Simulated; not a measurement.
A set of 12 reactions (ligand exchange), with CCSD(T)/CBS values in kJ/mol:

```csv
reaction,ΔE
`N[BH][Al]([Cl])[Cl]` + H₂S → `NBS` + `[Cl][AlH][Cl]`,-78.3
`F[SiH2][CH2][AlH2]` + `B[SiH2]O` → `B[SiH2]O[SiH2]F` + `[CH3][AlH2]`,-110.4
`B[SiH](F)BCl` + HCl → `ClBCl` + `B[SiH2]F`,-105.5
`[NH2][GeH]([OH])[SH]` + H₂Se → `[OH][GeH]([SH])[SeH]` + NH₃,-49.7
`[F][SnH]([Cl])[GeH3]` + HBr → `[F][SnH]([Cl])[Br]` + GeH₄,-47.3
`C=C[SiH2]N[SiH3]` + `O[SiH3]` → `C=C[SiH2]O[SiH3]` + `N[SiH3]`,-48.7
`C[SiH2]C` + `S[SiH](Cl)Cl` → `C[SiH2]S[SiH](Cl)Cl` + CH₄,-80.5
`C[Se]B(F)Cl` + HCl → `C[Se]B(Cl)Cl` + H–F,43.6
`[F][Ge][Br]` + H–F → `[F][Ge][F]` + HBr,10.4
`C=CCN[SiH2]Cl` + `O[SiH](F)S` → `O[SiH](F)S[SiH2]Cl` + `C=CCN`,7.4
`[F][AlH][SbH2]` + HI → `[SbH2][I]` + `[F][AlH2]`,-26.5
`C#[C][Zr]([F])([F])[F]` + `CC(C)(C)N` → `CC(C)(C)[NH][Zr]([F])([F])[F]` + `C#C`,-52.0
```

Gas-phase electronic energies from the program, PBE0-D4/def2-TZVP geometries. CBS: MP2 limit from def2 TZ/QZ plus the TZ coupled-cluster correction, frozen cores. This one scheme is used for every species. Functionals use def2-TZVPP. B3LYP here is the variant with VWN-RPA as its local correlation; programs differ in this. def2 core potentials past Kr. For Br, Ge, I, Sb, Se, Sn, Zr outer-core shells are correlated without core-valence functions, which leaves a few kJ/mol of doubt a bond. Scalar relativity is left out up to krypton. One conformer a species, not always the lowest.

**Question.** Give the mean, mean absolute and largest difference (level minus CCSD(T)/CBS, kJ/mol) for: PBE-D4, r2SCAN-D4, PBE0-D4, B3LYP-D4, r2SCAN, PBE0, B3LYP, HF/def2-TZVPP, SCS-MP2/def2-TZVPP, CCSD/def2-TZVPP, HF/def2-QZVPP, SCS-MP2/def2-QZVPP, HF/CBS(def2), CCSD/CBS(def2). (Best estimate.)

**Answer.** The calculation gave: 
| level | mean | mean absolute | largest |
| --- | --- | --- | --- |
| PBE-D4 | 3.3 | 5.7 | 13.6 |
| r2SCAN-D4 | 0.4 | 3.0 | 8.1 |
| PBE0-D4 | 2.2 | 4.1 | 8.5 |
| B3LYP-D4 | -0.2 | 3.3 | 9.2 |
| r2SCAN | 0.8 | 3.6 | 9.2 |
| PBE0 | 3.7 | 4.6 | 12.9 |
| B3LYP | 2.6 | 6.5 | 16.2 |
| HF/def2-TZVPP | -1.0 | 14.8 | 27.6 |
| SCS-MP2/def2-TZVPP | -1.2 | 3.8 | -10.1 |
| CCSD/def2-TZVPP | 2.6 | 4.8 | 10.0 |
| HF/def2-QZVPP | -1.5 | 15.9 | 28.3 |
| SCS-MP2/def2-QZVPP | -2.6 | 3.6 | -9.4 |
| HF/CBS(def2) | -1.6 | 16.0 | 28.4 |
| CCSD/CBS(def2) | 0.3 | 1.9 | 4.2 |

The largest T1 diagnostic in the set is 0.017, for `C#[C][Zr]([F])([F])[F]` (customary mark 0.02).

CCSD(T)/CBS is a level of theory with its own doubt, and the functionals carry their triple-zeta basis error, so these figures describe this set and don't rank the functionals.

Wall-clock times of runs on species here (2 to 19 atoms): PBE-D4/def2-TZVPP single point (45 runs), 0.2 to 23 s each on 2 to 5 threads, plus one NVIDIA H100 GPU for 4 of the runs; r2SCAN-D4/def2-TZVPP single point (45 runs), 0.45 to 21 s each on 2 to 5 threads, plus one NVIDIA H100 GPU for 4 of the runs; MP2/def2-QZVPP single point (29 runs), 3.6 to 42 s each on 2 to 5 threads, plus one NVIDIA H100 GPU for 4 of the runs; PBE0-D4/def2-TZVP vibrational analysis (40 runs), 1.2 s to 5.1 min each on 2 to 4 threads. They ran on various AMD EPYC, Arm Neoverse and Intel Xeon processors (where recorded). Some hosts and some GPUs were shared, so the times are rough. The program was a development build.
